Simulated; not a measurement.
CS2, singlet, geometry from GFN2-xTB.

The program was given this input:
Input:
```yaml
crystal:
  periodic: [false, false, false]
  atoms:
    - {symbol: S, position_ang: [-0.00000000, -0.00000000, -1.55012521]}
    - {symbol: C, position_ang: [0.00000000, 0.00000000, 0.00000000]}
    - {symbol: S, position_ang: [0.00000000, 0.00000000, 1.55012521]}
basis:
  gaussian:
    orbitals: def2-SVP
hamiltonian:
  xc: cam_b3lyp
```

Question: Give the total energy at the level CAM-B3LYP/def2-SVP.

Answer: -834.2024 Eh

Question: What is the computed number of basis functions (CAM-B3LYP/def2-SVP)?

Answer: 50
